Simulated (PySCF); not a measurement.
A series of substituents X on one scaffold: SiH2Cl-X. Gas-phase values, no solvent. One relaxed conformer stands for each flexible species; it need not be the lowest. Strings in code marks are SMILES.

A: X = isopropyl
B: X = carboxy (`O=C(O)[SiH2]Cl` (Si–C–O–H torsion -180°, O–C–Si–Cl torsion 179°))
C: X = cyano (`N#C[SiH2]Cl`)
D: X = borono

Task: Put the candidates in order of LUMO, lowest first, for PBE-D3(BJ)/def2-TZVP // PBE0-D4/def2-TZVP (PySCF).

Result: C (-2.33 eV), B (-2.07 eV), D (-1.42 eV), A (-0.48 eV)
